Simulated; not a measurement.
Reactions of `[BH2][Al]([NH2])[NH2]`.

Gas-phase electronic energies from the program, PBE0-D4/def2-TZVP geometries. CCSD(T)/CBS adds triple-zeta CCSD(T) − MP2 to the extrapolated MP2 energy (def2 sets, frozen cores). This one scheme is used for every species. Functionals use def2-TZVPP. B3LYP here is the variant with VWN-RPA as its local correlation; programs differ in this. For As, Ge outer-core shells are correlated without core-valence functions, which leaves a few kJ/mol of doubt a bond. Scalar relativity is left out up to krypton. One conformer a species, not always the lowest.

```json
{"reaction": "`[BH2][Al]([NH2])[NH2]` + `CCC(C)(C)C` → `C[CH2][Al]([NH2])[NH2]` + `BC(C)(C)C`", "r2SCAN-D4 (eV)": "-0.54", "ωB97M-V (eV)": "-0.53", "B3LYP-D4 (eV)": "-0.52", "ωB97X-V (eV)": "-0.46", "CCSD(T)/CBS(def2) (eV)": "-0.45"}
{"reaction": "`[BH2][Al]([NH2])[NH2]` + `CB(O)CO` → `[NH2][Al]([NH2])[OH]` + `BCB(C)O`", "r2SCAN-D4 (eV)": "-3.07", "ωB97M-V (eV)": "-3.02", "B3LYP-D4 (eV)": "-2.98", "ωB97X-V (eV)": "-2.92", "CCSD(T)/CBS(def2) (eV)": "-3.03"}
{"reaction": "`[BH2][Al]([NH2])[NH2]` + H–F → `[NH2][Al]([NH2])[F]` + BH₃", "r2SCAN-D4 (eV)": "-2.26", "ωB97M-V (eV)": "-2.26", "B3LYP-D4 (eV)": "-2.27", "ωB97X-V (eV)": "-2.24", "CCSD(T)/CBS(def2) (eV)": "-2.21"}
{"reaction": "`[BH2][Al]([NH2])[NH2]` + `C[NH][GeH3]` → `B[N](C)[GeH3]` + `[NH2][AlH][NH2]`", "r2SCAN-D4 (eV)": "-2.03", "ωB97M-V (eV)": "-2.05", "B3LYP-D4 (eV)": "-2.04", "ωB97X-V (eV)": "-1.98", "CCSD(T)/CBS(def2) (eV)": "-2.00"}
{"reaction": "`[BH2][Al]([NH2])[NH2]` + `CC(C)F` → `[NH2][AlH][NH2]` + `BC(C)(C)F`", "r2SCAN-D4 (eV)": "-0.27", "ωB97M-V (eV)": "-0.30", "B3LYP-D4 (eV)": "-0.26", "ωB97X-V (eV)": "-0.26", "CCSD(T)/CBS(def2) (eV)": "-0.23"}
{"reaction": "`[BH2][Al]([NH2])[NH2]` + `C#N` → `BC#N` + `[NH2][AlH][NH2]`", "r2SCAN-D4 (eV)": "-0.95", "ωB97M-V (eV)": "-0.92", "B3LYP-D4 (eV)": "-0.94", "ωB97X-V (eV)": "-0.89", "CCSD(T)/CBS(def2) (eV)": "-0.85"}
{"reaction": "`[BH2][Al]([NH2])[NH2]` + `[CH3][AlH2]` → `B[CH2][AlH2]` + `[NH2][AlH][NH2]`", "r2SCAN-D4 (eV)": "-0.85", "ωB97M-V (eV)": "-0.85", "B3LYP-D4 (eV)": "-0.81", "ωB97X-V (eV)": "-0.79", "CCSD(T)/CBS(def2) (eV)": "-0.79"}
{"reaction": "`[BH2][Al]([NH2])[NH2]` + `[OH][AlH][OH]` → `B[O][AlH][OH]` + `[NH2][AlH][NH2]`", "r2SCAN-D4 (eV)": "-1.89", "ωB97M-V (eV)": "-1.91", "B3LYP-D4 (eV)": "-1.92", "ωB97X-V (eV)": "-1.86", "CCSD(T)/CBS(def2) (eV)": "-1.83"}
{"reaction": "`[BH2][Al]([NH2])[NH2]` + `CBSCC` → `BSBC` + `C[CH2][Al]([NH2])[NH2]`", "r2SCAN-D4 (eV)": "-1.45", "ωB97M-V (eV)": "-1.45", "B3LYP-D4 (eV)": "-1.42", "ωB97X-V (eV)": "-1.38", "CCSD(T)/CBS(def2) (eV)": "-1.41"}
{"reaction": "`[BH2][Al]([NH2])[NH2]` + `O[AsH2]` → `B[AsH2]` + `[NH2][Al]([NH2])[OH]`", "r2SCAN-D4 (eV)": "-2.37", "ωB97M-V (eV)": "-2.29", "B3LYP-D4 (eV)": "-2.27", "ωB97X-V (eV)": "-2.23", "CCSD(T)/CBS(def2) (eV)": "-2.36"}
```

Largest T1 diagnostic: 0.014, for `BC#N`.

Wall times of runs on species here (2 to 20 atoms): PBE0-D4/def2-TZVPP single point (25 runs), 0.15 to 4.4 s each on 2 to 4 threads, plus one NVIDIA H100 GPU for one of the runs; B97M-V/def2-TZVPP single point (23 runs), 0.45 to 14 s each on 2 to 4 threads, plus one NVIDIA H100 GPU for one of the runs; wB97M-V/def2-TZVPP single point (25 runs), 0.55 to 19 s each on 2 to 4 threads, plus one NVIDIA H100 GPU for one of the runs; PBE0-D4/def2-TZVP vibrational analysis (22 runs), 1.2 s to 4.4 min each on 2 to 4 threads, plus one NVIDIA H100 GPU for one of the runs. They ran on various AMD EPYC, Arm Neoverse and Intel Xeon processors (where recorded). Some hosts and some GPUs were shared, so the times are rough. The program was a development build.
